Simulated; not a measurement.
Problem. These are the eigenvalues of the occupied orbitals of an atom or ion with whole-number occupations (eV). Method: scalar-relativistic Kohn-Sham, PBE, spin-unpolarised, spherical densities, point nucleus; computed with a radial shooting solver on a logarithmic mesh with Libxc functionals.

orbital  eigenvalue
1s        -163032.1
2s        -38600.16
2p        -32234.57
3s        -15278.91
3p        -13470.29

Which element is it, and in what charge state? The configuration may be excited.

Solution. Z = 103, lawrencium, charge +87: Lr87+ in [Ne] 3s2 3p4. The list shows which subshells hold electrons but not how many an open one holds; the 1s level, -5991.3 hartree, gives Z - s = 109.5 by -(Z - s)^2/2, which with screening and relativity narrows Z to a few neighbours, and the depths of the outer levels then fix element, charge and occupations together.

Timing: the calculation behind this needed 0.07 s on one thread (processor not recorded).
